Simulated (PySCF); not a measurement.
$^{33}$S chemical shifts

Theoretical values (PySCF 2.14): geometry from GFN2-xTB, shieldings: GIAO PBE0/pcSseg-1. Non-relativistic Hamiltonian, averaged over atoms made equivalent by symmetry, fast rotation or ring inversion, no solvent model, one computed conformer.

Shieldings were converted by a linear fit to measured shifts: $^{33}$S: δ = 158.28 − 0.937σ (rms 33.3 ppm, 20 shifts vs sulfate, solution or neat liquid). Occasional misses reach two or three times the rms, and more in compound classes unlike the fitted ones.

**Question.** Give the $^{33}$S shifts of `O=C(F)c1cc([SiH3])cs1`, `CCSc1cocn1`, `C#C[Si@]1(C)C[C@@H](SC)C1`, `O=[SH]/C=C\C([SiH3])[SiH3]`, `O=C(F)c1sccc1[SiH3]`, `[SiH3]S[SiH2]/C=C\c1cccs1`, `CSc1oc(C=O)cp1`.

**Answer.** 
```json
{"compound": "O=C(F)c1cc([SiH3])cs1", "environment": "aromatic ring sulfur", "δ (ppm)": "-49"}
{"compound": "CCSc1cocn1", "environment": "sulfide sulfur", "δ (ppm)": "-294"}
{"compound": "C#C[Si@]1(C)C[C@@H](SC)C1", "environment": "sulfide sulfur", "δ (ppm)": "-276"}
{"compound": "O=[SH]/C=C\\C([SiH3])[SiH3]", "environment": "sulfur bonded to C, O, H", "δ (ppm)": "-24"}
{"compound": "O=C(F)c1sccc1[SiH3]", "environment": "aromatic ring sulfur", "δ (ppm)": "-58"}
{"compound": "[SiH3:1][S:2][SiH2:3]/[CH:4]=[CH:5]\\[c:6]1[cH:7][cH:8][cH:9][s:10]1", "environment": "S10: aromatic ring sulfur", "δ (ppm)": "-77"}
{"compound": "[SiH3:1][S:2][SiH2:3]/[CH:4]=[CH:5]\\[c:6]1[cH:7][cH:8][cH:9][s:10]1", "environment": "S2: sulfur bonded to 2 Si", "δ (ppm)": "-612"}
{"compound": "CSc1oc(C=O)cp1", "environment": "sulfide sulfur", "δ (ppm)": "-225"}
```

**Question.** Order these by $^{33}$S shift, lowest first.
A. COC(=S)CCC#N
B. O=C(F)c1ccc([SiH3])s1
C. CC#C[Si@@H]1C[C@H]1SCC

**Answer.** C (-262 ppm, sulfide sulfur), B (-31 ppm, aromatic ring sulfur), A (76 ppm, thione sulfur).

Time and hardware: 10 timed runs behind this (PBE0/pcSseg-1 NMR shielding; inputs of 14 to 21 atoms) needed 21 s to 2.6 min of wall time each (median 47 s), on one thread of various Arm Neoverse and Intel Xeon processors (where recorded). Some hosts were shared, so the times are rough.
